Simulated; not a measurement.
Species: CH$_{3}$AlCl, SMILES `[CH3][Al-][Cl]` (charge -1, multiplicity 1).

Q: Give a relaxed geometry from PBE0-D3(BJ)/def2-TZVPD run with an electronic-structure code.

A: One answer among several that fit: the end point of this relaxation (other conformers can exist; outside a Z-matrix the atoms follow the SMILES, hydrogens last).
Cartesian coordinates (Å) in one orientation:
```xyz
6

C     -0.651    -0.013    -0.025
Al     1.016    -1.143    -0.328
Cl     2.529     0.497     0.237
H     -0.632     0.876    -0.671
H     -1.578    -0.565    -0.226
H     -0.684     0.348     1.014
```
